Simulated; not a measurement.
Consider the ligand exchange at the Si–C bond: `C[N]1[AlH][CH]1[SiH3]` + `[NH2][AlH2]` → `[AlH2][NH][SiH3]` + `C[N]1[CH2][AlH]1`.

Program: an electronic-structure code. Geometries: PBE0-D4/def2-TZVP. ΔE: electronic, gas phase. CBS: MP2 limit from def2 TZ/QZ plus the TZ coupled-cluster correction, frozen cores. This one scheme is used for every species. DFT in def2-TZVPP.

`C[N]1[AlH][CH]1[SiH3]`:

```xyz
13

C    -0.665    1.591    0.730
N     0.213    0.987   -0.213
Al    1.485    0.590   -1.300
C    -0.116   -0.365   -0.816
Si   -0.049   -1.861    0.285
H    -1.663    1.764    0.304
H    -0.798    0.969    1.626
H    -0.264    2.557    1.049
H     2.837    1.034   -1.961
H    -0.978   -0.349   -1.496
H    -1.125   -1.952    1.318
H    -0.131   -3.097   -0.543
H     1.255   -1.868    1.015
```

`[NH2][AlH2]`:

Z-matrix (Å, degrees):
```
N
Al 1 1.766
H 1 1.007 2 124.9
H 1 1.007 2 124.9 3 180.0
H 2 1.583 1 117.9 3 -180.0
H 2 1.583 1 117.9 3 0.0
```

`[AlH2][NH][SiH3]`:

Z-matrix (Å, degrees):
```
Si
N 1 1.727
H 1 1.490 2 112.2
H 1 1.485 2 107.4 3 -119.7
H 1 1.490 2 112.2 3 120.6
Al 2 1.782 1 129.3 3 119.7
H 2 1.012 1 114.6 3 -60.3
H 6 1.583 2 117.4 1 180.0
H 6 1.580 2 118.1 1 0.0
```

`C[N]1[CH2][AlH]1`:

```xyz
10

C    -0.168    1.123    0.842
N     0.303    0.099   -0.028
C    -0.621   -0.988   -0.494
Al    1.211   -0.947   -1.052
H     0.637    1.824    1.076
H    -0.992    1.693    0.389
H    -0.543    0.710    1.790
H    -0.994   -1.642    0.302
H    -1.450   -0.643   -1.123
H     2.615   -1.231   -1.700
```

CCSD(T)/CBS gives -0.48 eV.

Q: Another level gave -0.47 eV. Which?
A. revPBE-D4/def2-TZVPP
B. HF/def2-TZVPP
C. CCSD/def2-TZVPP
D. B97M-V/def2-TZVPP

A: D. B97M-V -0.47, CCSD/def2-TZVPP -0.52, revPBE-D4 -0.39, HF/def2-TZVPP -0.64 eV.

Largest T1 diagnostic among the species: 0.015.

The D4 term adds +0.05 eV with B3LYP and +0.03 eV with PBE0; it sums over pairs of atoms, weighted by their polarisabilities, and B3LYP, whose exchange is more repulsive, gets the larger term. From PBE to PBE0 (25 % exact exchange), in def2-TZVPP and without D4, ΔE moves by −0.04 eV. In def2-TZVPP, CCSD(T) changes the Hartree–Fock value by +0.14 eV (the triples alone add +0.03 eV) and MP2 changes it by +0.14 eV.

B3LYP here is the variant with VWN-RPA as its local correlation; programs differ in this.

CCSD(T)/CBS has its own doubt, a few kJ/mol and more with outer-core shells, so smaller differences from it don't rank the levels.

Wall-clock times of runs on species here (6 to 13 atoms): revPBE-D4/def2-TZVPP single point (4 runs), 1.7 to 3.2 s each; PBE-D4/def2-TZVPP single point (4 runs), 1.7 to 3.9 s each; PBE0-D4/def2-TZVPP single point (4 runs), 1.5 to 5 s each; PBE0-D4/def2-TZVP relaxation (4 runs), 10 to 39 s each; CCSD(T)/def2-TZVPP single point (4 runs), 8 s to 4.4 min each; PBE0-D4/def2-TZVP vibrational analysis (4 runs), 46 s to 4.5 min each. They ran on 2 to 4 threads of Arm Neoverse V1 or Arm Neoverse V2 (where recorded). Some hosts were shared with other jobs. The program was a development build.
